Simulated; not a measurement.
Species: chloro selenohypochlorite, SeCl$_{2}$, net charge 0, singlet state. SMILES: Cl[Se]Cl

Atoms: Se1, Cl2, Cl3. Bonds: Se1-Cl2, Se1-Cl3.

Optimised bond lengths (Å) and angles (degrees) at several levels: PBE/def2-TZVP with the program; B3LYP-D3(BJ)/def2-TZVP with the program; wB97X-V/def2-TZVP with the program.

| coordinate | PBE/def2-TZVP | B3LYP-D3(BJ)/def2-TZVP | wB97X-V/def2-TZVP |
|---|---|---|---|
| Se1-Cl2 | 2.175 | 2.176 | 2.141 |
| Cl2-Se1-Cl3 | 102.7 | 101.7 | 100.6 |
